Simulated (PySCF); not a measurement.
## Ionising GeAt

PBE; PySCF, scalar-relativistic core potentials, basis sets Ge def2-SVP, At def2-SVP with ECP60. Neutral (UKS): doublet (π ↑), Re = 2.646 Å, ωe = 210 cm⁻¹, De = 3.12 eV, HOMO -4.06 eV, LUMO -3.96 eV.

GeAt⁺ (UKS): singlet (closed shell), Re = 2.521 Å, ωe = 258 cm⁻¹. The energies at the minima are -2338.93619 hartree for GeAt and -2338.68249 for GeAt⁺.

Problem. Work out the adiabatic ionisation energy, without and with harmonic zero-point energies (1 hartree = 27.2114 eV, 1 eV = 8065.5 cm⁻¹), and the change of the bond length.

Solution. At PBE: 0.25370 hartree = 6.904 eV between the minima; the zero-point term (258.0 − 210.0)/2 cm⁻¹ = +0.003 eV makes it 6.907 eV. Re changes by -12.5 pm against the neutral. The electron leaves a π orbital, and the shorter bond of the ion fits an antibonding orbital, or a change in how ionic the bond is.

Spin–orbit coupling is left out, which matters for elements this heavy, above all for dissociation energies. States were picked by a PBE0 search and need not be the measured ground states.
